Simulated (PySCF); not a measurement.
Some computed properties have been withheld. Give your best values.

Compound: C12H14.
SMILES with atom numbers: `[cH:1]1[cH:2][c:3]2[c:4]([c:5]([CH:6]3[CH2:7][CH2:8][CH2:9][CH2:10]3)[cH:11]1)[CH2:12]2` (hydrogens: H13 on C1; H14 on C2; H15 on C6; H16, H17 on C7; H18, H19 on C8; H20, H21 on C9; H22, H23 on C10; H24 on C11; H25, H26 on C12)

```json
{"property": "point group", "level": "PBE0-D3(BJ)/def2-SVP", "value": "C1"}
{"property": "rotational constants A, B, C", "level": "PBE0-D3(BJ)/def2-SVP", "value": "2.000, 0.637, 0.547 GHz"}
{"property": "dipole moment", "level": "B3LYP/def2-SVPD", "value": "0.62 D"}
{"property": "HOMO energy", "level": "B3LYP/def2-SVPD", "value": "?"}
{"property": "LUMO energy", "level": "B3LYP/def2-SVPD", "value": "-0.49 eV"}
{"property": "lowest singlet excitation", "level": "TDDFT B3LYP/def2-SVPD", "value": "5.15 eV (241 nm, f = 0.021)"}
{"property": "strongest line among the 10 lowest singlet transitions", "level": "TDDFT B3LYP/def2-SVPD", "value": "?"}
{"property": "lowest triplet excitation (Tamm–Dancoff)", "level": "TDA B3LYP/def2-SVPD", "value": "4.02 eV"}
{"property": "static isotropic polarisability", "level": "B3LYP/def2-SVPD", "value": "135.1 au"}
{"property": "electronic spatial extent ⟨r²⟩ about the centre of nuclear charge", "level": "B3LYP/def2-SVPD", "value": "?"}
{"property": "13C chemical shifts (computed TMS as zero) by class", "level": "GIAO PBE0/pcSseg-1", "value": "145.3 (C5), 134.6 (C1), 134.0 (C11), 131.6 (C3), 125.8 (C4), 116.9 (C2), 43.5 (C6), 39.6 (C7/C10), 31.5 (C8/C9), 20.3 (C12) ppm"}
{"property": "1H chemical shifts (computed TMS as zero) by class", "level": "GIAO PBE0/pcSseg-1", "value": "7.18 (H13), 7.17 (H14), 7.02 (H24), 3.20 (H25/H26), 2.87 (H15), 2.06 (H17/H22), 1.81 (H19/H21), 1.59 (H18/H20), 1.47 (H16/H23) ppm"}
{"property": "largest of the computed one-bond spin–spin couplings (means over like bonds)", "level": "B3LYP/pcJ-1, spin–dipole term left out", "value": "13C–1H +176.0 (C12–H25 and 1 like it), 13C–1H +175.9 (C2–H14), 13C–1H +163.7 (C1–H13), 13C–1H +162.3 (C11–H24), 13C–1H +136.5 (C7–H16 and 1 like it), 13C–1H +135.9 (C7–H17 and 1 like it), 13C–1H +134.8 (C8–H19 and 1 like it), 13C–1H +134.8 (C6–H15) Hz"}
```

The electronic properties come from PySCF, for the isolated species, density fitting. Geometry: PBE0-D3(BJ)/def2-SVP, one conformer, isolated molecule. NMR classes are plain means over equivalent atoms (diastereotopic ones count apart unless rotation or inversion swaps them), as if these changed places fast; in this geometry the members of some classes differ.

(1) The strongest line among the 10 lowest singlet transitions?

(2) What is the electronic spatial extent ⟨r²⟩ about the centre of nuclear charge?

(3) Give the HOMO energy.

## Answers

(1) S6 at 6.34 eV (195 nm, f = 0.527).

(2) 2191 bohr².

(3) -6.57 eV.

With B = h/(8π²I), that is 505.379 GHz u Å² over I, the principal moments of inertia are 252.7, 793.1 and 923.5 u Å² (most abundant isotopes); the inertial defect Ic − Ia − Ib is -122.3 u Å² (zero for a rigid planar frame, negative otherwise). The vertical singlet–triplet gap S1 − T1 is 1.13 eV (TDDFT singlet less Tamm–Dancoff triplet; S1: HOMO→LUMO, weight 0.60, beside HOMO−1→LUMO+1, weight 0.32; T1: HOMO−1→LUMO, weight 0.43, beside HOMO→LUMO+1, weight 0.42). The largest Löwdin shares of the LUMO are 0.21 on C2, 0.21 on C5, 0.12 on C1 and 0.09 on C4. The principal polarisabilities are 98.9, 141.2 and 165.2 au; their mean is the isotropic value.

Wall time of the runs with 26 atoms in the input: PBE0/pcSseg-1 NMR shielding, 59 s; TDDFT B3LYP/def2-SVPD, 2.6 min; PBE0-D3(BJ)/def2-SVP geometry optimisation, 3 min; B3LYP/pcJ-1 indirect spin-spin coupling, 3.2 min. They ran on 2 threads of Intel Xeon Platinum 8259CL. The times give a sense of scale, and aren't a controlled comparison. The hosts were shared with other jobs.
